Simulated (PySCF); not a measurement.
## Finite-field polarisability of Sn²⁺ (tin, charge +2)

[Kr] 4d10 5s2, closed-shell 1S. All numbers are calculated (PySCF 2.14, scalar relativity through the core potential, in aug-cc-pVQZ-PP with one added diffuse shell each of s, p, d, f, g type with ECP28MDF (8s8p6d4f3g, 117 functions)). Frozen: 4s2 4p6 4d10. Energy changes in a uniform field (μhartree):

| axis | F (au) | HF | MP2 | CCSD | CCSD(T) |
| --- | --- | --- | --- | --- | --- |
| x | 0.0034 | -102.688 | -100.321 | -98.513 | -98.513 |
| x | 0.0068 | -410.775 | -401.315 | -394.087 | -394.087 |

Task: Derive α along x at CCSD(T) from the two fields.

Result: With ΔE = −αF²/2 − γF⁴/24, α = −(16 ΔE(F) − ΔE(2F))/(6F²) = 17.04 bohr³.

Task: And the mean polarisability at each level?

Result: HF 17.77, MP2 17.36, CCSD 17.04, CCSD(T) 17.04 bohr³.

The same two fields give the second hyperpolarisability, to two digits from the fit; its basis error is larger: HF 370, MP2 430, CCSD 500, CCSD(T) 500 au.
